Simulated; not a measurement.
Bond length: PBE against PBE0 for 9 species with F–Si bonds (Å; each level at its own relaxed geometries; where no basis is named, def2-TZVP; DFT functionals carry a dispersion term only where D3 is named).

```tsv
species	quantity	PBE	PBE0	PBE − PBE0
SiF3(CH3), singlet	mean F–Si bond	1.598	1.579	+0.019
FH5OSi2, F[SiH2]O[SiH3] (C1), singlet	mean F–Si bond	1.613	1.594	+0.019
C2H8F2Si2 (SMILES CC[SiH2][SiH](F)F), singlet	mean F–Si bond	1.617	1.597	+0.020
C2H7FSi (SMILES C[SiH](C)F), singlet	mean F–Si bond	1.629	1.609	+0.020
F3H5Si3 (SMILES F[SiH2][Si](F)(F)[SiH3]), singlet	mean F–Si bond	1.623	1.603	+0.020
CH6F2Si2 (SMILES FC[SiH2][SiH2]F), singlet	mean F–Si bond	1.628	1.608	+0.020
C2H6F2Si2, C=[Si](C)[SiH](F)F (C1), singlet	mean F–Si bond	1.614	1.593	+0.020
C2H3FSi2, F[SiH2]C1=[Si]=C1 (Cs), singlet	mean F–Si bond	1.622	1.602	+0.020
C2H9FSi2 (SMILES C[Si](C)(F)[SiH3]), singlet	mean F–Si bond	1.636	1.615	+0.020
```

Over these rows PBE lies above PBE0 in 9 and below it in 0. Mean signed difference +0.020 Å (median +0.020), mean absolute 0.020 Å. Range: +0.019 (SiF3(CH3), singlet) to +0.020 (C2H8F2Si2 (SMILES CC[SiH2][SiH](F)F), singlet); nearest: SiF3(CH3), singlet; FH5OSi2, F[SiH2]O[SiH3] (C1), singlet.

PBE0 is itself an approximate functional, so these are differences between two approximations. How the rows were picked: each rests on the lowest structure that PBE0 found for a species, here main-group singlets alone whose bonds of this kind lie within 0.06 Å of each other, and only if it has the bonds drawn (isomer and cluster sets apart). 47 such values of this class stand on points that pass the checks (modes over 15 cm⁻¹, clear bonding, no singlet with degenerate open orbitals and, where defined, T1 under 0.022 for singlets or 0.03 for open shells and <S²> within 0.1 of the pure value); species with a large T1 in CCSD(T) are not taken. For 46 of them PBE reaches like points (same bonds, angles within 12°, torsions within 30°, angle sums at three-coordinate atoms within 8°) that pass too; the other 1 are left out, so the spread may be understated. These 9, one a species, are a random draw from those not tabulated elsewhere. Differences are taken before rounding.
